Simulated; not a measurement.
Reactions of `O[SiH2]N[SiH](O)O`.

Calculated with an electronic-structure code (gas phase, PBE0-D4/def2-TZVP geometries, no zero-point term in ΔE). CCSD(T)/CBS is the MP2 limit (def2-TZVPP, def2-QZVPP) plus CCSD(T) − MP2 in def2-TZVPP, frozen cores. This one scheme is used for every species, atoms too. DFT in def2-TZVPP. Open shells (•) are unrestricted, without spin–orbit coupling. Spin–orbit coupling would lower the free atoms: a little for O, Si. def2 core potentials past Kr. For I outer-core shells are correlated without core-valence functions, so the limit isn't a true one: a few kJ/mol of doubt a bond, and 10 to 20 or more in all where bonds break to atoms. One conformer a species, not always the lowest.

| reaction | ωB97M-V (kJ/mol) | CCSD(T)/CBS(def2) (kJ/mol) |
| --- | --- | --- |
| `O[SiH2]N[SiH](O)O` + `O[Si@H](Cl)[Si@H](F)Cl` → `O[SiH2][SiH](F)Cl` + `O[SiH](O)N[SiH](O)Cl` | -8 | -8 |
| `O[SiH2]N[SiH](O)O` + `N=C=O` → `O=C=N[SiH2]O` + `N[SiH](O)O` | -20 | -23 |
| `O[SiH2]N[SiH](O)O` + HI → `O[SiH2]I` + `N[SiH](O)O` | -7 | -12 |
| `O[SiH2]N[SiH](O)O` + `O[SiH2][SiH3]` → `O[SiH2]O[SiH2][SiH3]` + `N[SiH](O)O` | -47 | -50 |
| `O[SiH2]N[SiH](O)O` → `N[SiH](O)O` + `O[SiH]` | 261 | 267 |
| `O[SiH2]N[SiH](O)O` + H–F → `O[SiH2]N[SiH](O)F` + H₂O | -39 | -40 |
| `O[SiH2]N[SiH](O)O` + `N=CF` → `O[SiH2]/N=C/F` + `N[SiH](O)O` | 19 | 19 |
| `O[SiH2]N[SiH](O)O` → 7 H• + N• + 3 O• + 2 Si• | 4935 | 4945 |
| `O[SiH2]N[SiH](O)O` + `O[SiH]1C=C1` → `O[SiH2]O[SiH]1C=C1` + `N[SiH](O)O` | -38 | -42 |
| `O[SiH2]N[SiH](O)O` + HCl → `O[SiH](O)N[SiH2]Cl` + H₂O | 2 | -1 |

Largest T1 diagnostic: 0.018, for `N=C=O`.

Wall times of runs on species here (2 to 13 atoms): PBE0-D4/def2-TZVPP single point (21 runs), 0.15 to 14 s each on 2 to 4 threads, plus one NVIDIA H100 GPU for 4 of the runs; PBE0-D4/def2-TZVP relaxation (21 runs), 0.65 s to 1.9 min each on 2 to 4 threads, plus one NVIDIA H100 GPU for 4 of the runs. They ran on various AMD EPYC, Arm Neoverse and Intel Xeon processors (where recorded). Some hosts and some GPUs were shared, and the program was a development build.
